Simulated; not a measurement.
A set of 12 reactions (ligand exchange), with CCSD(T)/CBS values in kJ/mol:

| reaction | ΔE |
| --- | --- |
| `[SiH3]O[SiH2]S` + `[OH][Ga]([OH])[Br]` → `[OH][Ga]([Br])[O][SiH3]` + `O[SiH2]S` | 4.3 |
| `CO[SiH2]S` + `[SiH3]S` → `CO[SiH2]S[SiH3]` + H₂S | -15.3 |
| `B[SiH](F)CC=N` + H₂S → `B[SiH](F)S` + `CC=N` | -68.4 |
| `[OH][Sc]([OH])[Cl]` + NH₃ → `[NH2][Sc]([OH])[Cl]` + H₂O | 67.6 |
| `F[SiH2][SbH2]` + `O[SiH2]S` → `O[SiH2]S[SiH2]F` + `[SbH3]` | -41.7 |
| `[CH3][Mo](=[S])(=[S])[Cl]` + H–F → `[CH3][Mo]([F])(=[S])=[S]` + HCl | 24.1 |
| `C[NH][Ga]([F])[F]` + HCl → `[F][Ga]([F])[Cl]` + CH₃NH₂ | -55.9 |
| `F[CH2][SnH3]` + `C[SeH]` → `C[Se][SnH3]` + `CF` | -115.6 |
| `O[Si](Cl)(Cl)O[SiH3]` + `S[SiH2]S` → `[SiH3]S[SiH2]S` + `O[Si](O)(Cl)Cl` | 41.9 |
| `FC[NH][AlH][SH]` + H–F → `[F][AlH][SH]` + `NCF` | -97.4 |
| `FB[SiH2]Cl` + HBr → `Cl[SiH2]BBr` + H–F | 36.0 |
| `[OH][Ti]([F])([F])[SH]` + H–F → `[F][Ti]([F])([F])[SH]` + H₂O | -30.8 |

Isolated molecules relaxed with PBE0-D4/def2-TZVP; ΔE leaves out vibrations. CBS: MP2 limit from def2 TZ/QZ plus the TZ coupled-cluster correction, frozen cores. This one scheme is used for every species. Functionals use def2-TZVPP. B3LYP here is the variant with VWN-RPA as its local correlation; programs differ in this. Elements past krypton have def2 core potentials. For Br, Ga, Mo, Sb, Sc, Se, Sn, Ti outer-core shells are correlated without core-valence functions, which leaves a few kJ/mol of doubt a bond. Scalar relativity is left out up to krypton. One conformer a species, not always the lowest. Close contacts that the SMILES don't draw, and that count in the energies: S···B 2.08 Å in `B[SiH](F)S`.

(1) Give the mean, mean absolute and largest difference (level minus CCSD(T)/CBS, kJ/mol) for: PBE-D4, PBE0-D4, ωB97X-V, B2PLYP, PBE, PBE0, B3LYP, HF/def2-TZVPP, CCSD(T)/def2-TZVPP, HF/def2-QZVPP, MP2/def2-QZVPP, HF/CBS(def2), MP2/CBS(def2), CCSD/CBS(def2). (An estimate is asked.)

The largest T1 diagnostic in the set is 0.025, for `[CH3][Mo]([F])(=[S])=[S]` (customary mark 0.02).

CCSD(T)/CBS is a level of theory with its own doubt, and the functionals carry their triple-zeta basis error, so these figures describe this set and don't rank the functionals.

## Answers

(1) Computed: 
```tsv
level	mean	mean absolute	largest
PBE-D4	-5.3	8.3	-31.6
PBE0-D4	-4.0	5.4	-20.0
ωB97X-V	-1.6	6.5	-23.3
B2PLYP	0.3	5.5	14.4
PBE	-5.1	10.4	-32.6
PBE0	-3.8	7.4	-21.2
B3LYP	-0.1	9.1	-21.6
HF/def2-TZVPP	3.7	16.8	50.9
CCSD(T)/def2-TZVPP	0.6	2.9	8.3
HF/def2-QZVPP	3.8	17.5	52.0
MP2/def2-QZVPP	0.7	4.7	28.0
HF/CBS(def2)	3.8	17.6	52.2
MP2/CBS(def2)	0.4	5.8	30.1
CCSD/CBS(def2)	1.1	2.5	9.5
```

Wall-clock times of runs on species here (2 to 13 atoms): PBE-D4/def2-TZVPP single point (41 runs), 0.2 to 8 s each on 2 to 4 threads, plus one NVIDIA H100 GPU for one of the runs; wB97X-V/def2-TZVPP single point (41 runs), 0.4 to 20 s each on 2 to 4 threads, plus one NVIDIA H100 GPU for one of the runs; PBE0-D4/def2-TZVP relaxation (41 runs), 0.6 to 80 s each on 2 to 4 threads, plus one NVIDIA H100 GPU for 4 of the runs; PBE0-D4/def2-TZVP vibrational analysis (36 runs), 0.8 s to 3.7 min each on 2 to 4 threads, plus one NVIDIA H100 GPU for 2 of the runs. They ran on various AMD EPYC, Arm Neoverse and Intel Xeon processors (where recorded). Some hosts and some GPUs were shared with other jobs. The program was a development build.
